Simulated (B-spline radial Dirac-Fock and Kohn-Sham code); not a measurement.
These are calculated numbers from a radial atomic solver; the model is relaxed Dirac-Fock hole states (ΔSCF) with Breit and QED corrections and a finite nucleus. Free neutral atoms.

Task: Order these X-ray lines by photon energy, lowest first.
A. Rh Kα2
B. Cs Kα1
C. U Lγ1
D. Lr Lβ2
E. Cf Lβ6
F. Cm Lβ5

Result: E (18084.7 eV), F (18851.3 eV), A (20071.7 eV), C (20163.3 eV), D (21240.7 eV), B (30969.9 eV).
